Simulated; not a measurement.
Reactions of `[SiH3][CH2][GaH2]`.

Program: an electronic-structure code. Geometries: PBE0-D4/def2-TZVP. ΔE: electronic, gas phase. CBS: MP2 limit from def2 TZ/QZ plus the TZ coupled-cluster correction, frozen cores. This one scheme is used for every species. DFT in def2-TZVPP. For Ga, Ge outer-core shells are correlated without core-valence functions, which leaves a few kJ/mol of doubt a bond. Scalar relativity is left out up to krypton. Each species was taken in one conformer, which may not be the lowest.

```tsv
reaction	B2PLYP (kJ/mol)
`[SiH3][CH2][GaH2]` + `[F][AlH][SH]` → `[F][AlH][S][SiH3]` + `[CH3][GaH2]`	-51
`[SiH3][CH2][GaH2]` + `C=N` → `C=NC[SiH3]` + `[GaH3]`	64
`[SiH3][CH2][GaH2]` + `NN[SiH3]` → `NN([SiH3])[SiH3]` + `[CH3][GaH2]`	-46
`[SiH3][CH2][GaH2]` + `OCC(F)(F)F` → `FC(F)(F)C[O][GaH2]` + `C[SiH3]`	-81
`[SiH3][CH2][GaH2]` + `BS[CH2][GeH3]` → `[SiH3]S[CH2][GeH3]` + `B[CH2][GaH2]`	24
`[SiH3][CH2][GaH2]` + CH₃OH → `C[O][GaH2]` + `C[SiH3]`	-77
`[SiH3][CH2][GaH2]` + CH₃OH → `CO[CH2][GaH2]` + SiH₄	101
`[SiH3][CH2][GaH2]` + `CNCS` → `CNCS[SiH3]` + `[CH3][GaH2]`	-59
`[SiH3][CH2][GaH2]` + HCl → `[Cl][GaH2]` + `C[SiH3]`	-138
`[SiH3][CH2][GaH2]` + `O=C[SiH](O)Cl` → `O=C[SiH](Cl)O[SiH3]` + `[CH3][GaH2]`	-97
```

Task: Give the CCSD(T)/CBS values in the same order. (Estimate.)

Result: The calculation gave: -50, 74, -44, -72, 25, -65, 110, -56, -126, -92 kJ/mol.

Largest T1 diagnostic: 0.015, for `C[O][GaH2]`.

Wall-clock times of runs on species here (2 to 14 atoms): PBE0-D4/def2-TZVPP single point (25 runs), 0.2 to 5.5 s each; PBE0-D4/def2-TZVP vibrational analysis (23 runs), 1.5 s to 4.6 min each. They ran on 2 to 4 threads of various AMD EPYC, Arm Neoverse and Intel Xeon processors (where recorded). Some hosts were shared, and the program was a development build.
